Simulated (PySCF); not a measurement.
# The 12-electron isoelectronic series, spin-free X2C

All values are computed (PySCF 2.14, energy differences of UHF-based or UKS calculations, no spin-orbit coupling). Each ion has its own even-tempered basis scaled to its charge (16s12p4d4f for the first); frozen: 1s2. Ionisation energies in eV, correlation energies of the ion in mhartree.

```json
{"ion": "Np⁸¹⁺", "configuration": "[Ne] 3s2 (1S)", "UHF": "12333.6", "MP2 (outer shells)": "12336.7", "CCSD (outer shells)": "12336.8", "CCSD(T) (outer shells)": "12336.8", "LDA": "12339.4", "PBE": "12347.2", "PBE0": "12344.1", "E_corr MP2": "-500.1", "E_corr CCSD(T)": "-506.1", "NIST (with spin-orbit, Breit and QED)": "12320 ± 160 (t)"}
{"ion": "Pu⁸²⁺", "configuration": "[Ne] 3s2 (1S)", "UHF": "12673.3", "MP2 (outer shells)": "12676.3", "CCSD (outer shells)": "12676.5", "CCSD(T) (outer shells)": "12676.5", "LDA": "12679.1", "PBE": "12687.1", "PBE0": "12683.9", "E_corr MP2": "-501.7", "E_corr CCSD(T)": "-507.4", "NIST (with spin-orbit, Breit and QED)": "12660 ± 170 (t)"}
{"ion": "Cm⁸⁴⁺", "configuration": "[Ne] 3s2 (1S)", "UHF": "13374.2", "MP2 (outer shells)": "13377.2", "CCSD (outer shells)": "13377.3", "CCSD(T) (outer shells)": "13377.3", "LDA": "13380.0", "PBE": "13388.5", "PBE0": "13385.2", "E_corr MP2": "-504.4", "E_corr CCSD(T)": "-509.6", "NIST (with spin-orbit, Breit and QED)": "13350 ± 200 (t)"}
{"ion": "Bk⁸⁵⁺", "configuration": "[Ne] 3s2 (1S)", "UHF": "13735.0", "MP2 (outer shells)": "13738.1", "CCSD (outer shells)": "13738.2", "CCSD(T) (outer shells)": "13738.2", "LDA": "13740.9", "PBE": "13749.7", "PBE0": "13746.3", "E_corr MP2": "-506.3", "E_corr CCSD(T)": "-511.2", "NIST (with spin-orbit, Breit and QED)": "13720 ± 220 (t)"}
{"ion": "Cf⁸⁶⁺", "configuration": "[Ne] 3s2 (1S)", "UHF": "14103.2", "MP2 (outer shells)": "14106.2", "CCSD (outer shells)": "14106.3", "CCSD(T) (outer shells)": "14106.3", "LDA": "14109.1", "PBE": "14118.1", "PBE0": "14114.6", "E_corr MP2": "-507.4", "E_corr CCSD(T)": "-512.0", "NIST (with spin-orbit, Breit and QED)": "14080 ± 240 (t)"}
{"ion": "Es⁸⁷⁺", "configuration": "[Ne] 3s2 (1S)", "UHF": "14478.9", "MP2 (outer shells)": "14481.9", "CCSD (outer shells)": "14482.0", "CCSD(T) (outer shells)": "14482.0", "LDA": "14484.9", "PBE": "14494.1", "PBE0": "14490.6", "E_corr MP2": "-509.5", "E_corr CCSD(T)": "-513.8", "NIST (with spin-orbit, Breit and QED)": "14460 ± 250 (t)"}
{"ion": "Fm⁸⁸⁺", "configuration": "[Ne] 3s2 (1S)", "UHF": "14862.4", "MP2 (outer shells)": "14865.3", "CCSD (outer shells)": "14865.4", "CCSD(T) (outer shells)": "14865.4", "LDA": "14868.3", "PBE": "14877.8", "PBE0": "14874.2", "E_corr MP2": "-510.8", "E_corr CCSD(T)": "-514.9", "NIST (with spin-orbit, Breit and QED)": "14800 ± 300 (t)"}
{"ion": "Md⁸⁹⁺", "configuration": "[Ne] 3s2 (1S)", "UHF": "15254.5", "MP2 (outer shells)": "15257.4", "CCSD (outer shells)": "15257.5", "CCSD(T) (outer shells)": "15257.5", "LDA": "15260.5", "PBE": "15270.3", "PBE0": "15266.6", "E_corr MP2": "-513.0", "E_corr CCSD(T)": "-516.9", "NIST (with spin-orbit, Breit and QED)": "15200 ± 300 (t)"}
{"ion": "No⁹⁰⁺", "configuration": "[Ne] 3s2 (1S)", "UHF": "15654.2", "MP2 (outer shells)": "15657.1", "CCSD (outer shells)": "15657.2", "CCSD(T) (outer shells)": "15657.2", "LDA": "15660.2", "PBE": "15670.3", "PBE0": "15666.5", "E_corr MP2": "-515.2", "E_corr CCSD(T)": "-518.9", "NIST (with spin-orbit, Breit and QED)": "15600 ± 300 (t)"}
```

(1) Interpolate the row of Am⁸³⁺.

Each ion has its own basis, so a series isn't perfectly smooth.

NIST values marked (s) are semi-empirical, (t) theoretical. Open shells are high-spin determinants of the terms that Hund's rules give.

## Answers

(1) configuration [Ne] 3s2 (1S); UHF 13020.0; MP2 (outer shells) 13023.0; CCSD (outer shells) 13023.1; CCSD(T) (outer shells) 13023.1; LDA 13025.8; PBE 13034.0; PBE0 13030.8; E_corr MP2 -502.6; E_corr CCSD(T) -508.1; NIST (with spin-orbit, Breit and QED) 13000 ± 190 (t).
